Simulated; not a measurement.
Reactions of C$_{2}$H$_{6}$BF$_{2}$N, SMILES `CN(C)B(F)F`.

Gas-phase electronic energies from the program, PBE0-D4/def2-TZVP geometries. CBS: MP2 limit from def2 TZ/QZ plus the TZ coupled-cluster correction, frozen cores. This one scheme is used for every species, atoms too. Functionals use def2-TZVPP. Open shells (•) are unrestricted, without spin–orbit coupling. Spin–orbit coupling would lower the free atoms: a little for B, C, F. def2 core potentials past Kr. For Cd outer-core shells are correlated without core-valence functions, so the limit isn't a true one: a few kJ/mol of doubt a bond, and 10 to 20 or more in all where bonds break to atoms. Each species was taken in one conformer, which may not be the lowest.

| reaction | ωB97M-V (kcal/mol) | LDA (SPW92) (kcal/mol) | B97M-V (kcal/mol) | CCSD(T)/CBS(def2) (kcal/mol) |
| --- | --- | --- | --- | --- |
| `CN(C)B(F)F` → `[CH2]` (triplet) + `CNB(F)F` | 99.0 | 117.2 | 98.4 | 98.4 |
| `CN(C)B(F)F` + `CBN` → `CBNC` + `CNB(F)F` | 2.0 | 2.4 | 2.1 | 1.9 |
| `CN(C)B(F)F` + `O[SiH3]` → `FB(F)O[SiH3]` + `CNC` | -1.6 | 1.4 | -2.6 | -1.6 |
| `CN(C)B(F)F` → B• + 2 C• + 2 F• + 6 H• + N• | 1200.7 | 1375.4 | 1197.6 | 1193.9 |
| `CN(C)B(F)F` + `[OH][Cd][F]` → `C[O][Cd][F]` + `CNB(F)F` | 9.6 | 10.8 | 8.7 | 10.6 |
| `CN(C)B(F)F` → `FBF` + `C=NC` | 56.4 | 67.6 | 56.0 | 55.1 |
| `CN(C)B(F)F` + H₂O → `CN(C)B(O)F` + H–F | 8.2 | 6.7 | 8.7 | 7.6 |
| `CN(C)B(F)F` + `C=N` → `C=NB(F)F` + `CNC` | 14.3 | 13.9 | 13.3 | 15.1 |

Largest T1 diagnostic: 0.018, for `C[O][Cd][F]`.

Wall times of runs on species here (2 to 13 atoms): PBE0-D4/def2-TZVPP single point (17 runs), 0.15 to 15 s each on 2 to 4 threads, plus one NVIDIA H100 GPU for one of the runs; PBE0-D4/def2-TZVP vibrational analysis (17 runs), 0.8 s to 3.2 min each on 2 to 4 threads, plus one NVIDIA H100 GPU for one of the runs. They ran on various AMD EPYC and Arm Neoverse processors (where recorded). Some hosts and some GPUs were shared, and the program was a development build.
